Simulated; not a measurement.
H5BSi2, SMILES `B[Si][SiH3]` (charge 0, multiplicity 3).

Cartesian coordinates (Å):
SMILES: B[Si][SiH3]
```xyz
8

B     -1.9909     0.7382     0.3278
Si    -0.6581     0.2130    -0.9860
Si     1.5012    -0.5585    -0.5209
H     -1.6945     0.6574     1.4858
H     -3.0699     1.1285    -0.0001
H      1.7291    -0.6218     0.9488
H      2.5000     0.3567    -1.1347
H      1.6832    -1.9136    -1.1058
```
Charge 0, spin multiplicity 3.

Question: Give the CASSCF energy, the corrected energy and the weight of the reference for frozen-core fic-MRCISD+Q@CASSCF(2e,2o)/cc-pVTZ // PBE0-D3(BJ)/def2-TZVP run with an electronic-structure code.

Answer: 
| Quantity | Value |
|---|---|
| CASSCF energy | -605.4033 Ha |
| corrected energy | -605.7742 Ha |
| weight of the reference | 0.867 |
